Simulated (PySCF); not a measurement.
C4H3F3O, SMILES O1C(F)(F)CC=C1F. Heavy atoms are numbered as in [F:1][C:2]1=[CH:3][CH2:4][C:5]([F:6])([F:7])[O:8]1. Hydrogens are named by the atom that carries them.

Geometry optimised at PBE0-D3(BJ)/def2-SVP. This is a generated structure with no PubChem entry under its InChIKey; it may be hypothetical. The values are those of a single conformer.

These are PBE/def2-TZVP (PySCF) values and carry that method's errors.

ESP charges are fitted to the potential on shells at 1.4 to 2.0 van der Waals radii. Atomic charges (e), one atom of each kind:

```csv
atom,meta-Löwdin,IAO,Löwdin,ESP fit
F1,-0.20,-0.21,0.28,-0.12
C2,0.44,0.46,-0.46,(withheld)
C3 (CH),-0.28,-0.31,-0.20,-0.43
C4 (CH2),-0.25,-0.31,-0.21,-0.02
C5,0.68,0.71,-0.65,(withheld)
F6,-0.26,-0.27,0.22,(withheld)
O8,-0.31,-0.32,0.34,(withheld)
H on C3,0.15,0.18,0.15,0.19
H on C4,0.14,0.17,0.15,0.09
```

**Question.** What belongs in the gaps? (The exact figures need the calculation; the answer reports its results.)

**Answer.** 
- C2, ESP fit: 0.36
- C5, ESP fit: 0.33
- F6, ESP fit: -0.15
- O8, ESP fit: -0.19

**Question.** Give the Mayer and Wiberg (Löwdin basis) orders of the bonds. (The exact figures need the calculation; the answer reports its results.)

**Answer.** 
```csv
bond,Mayer,Wiberg
F1–C2,1.20,1.87
C2–C3,1.77,1.90
C3–C4,1.03,1.22
C4–C5,1.05,1.11
C5–F6,1.19,1.78
C5–F7,1.19,1.78
C2–O8,1.10,1.54
C5–O8,1.06,1.42
```
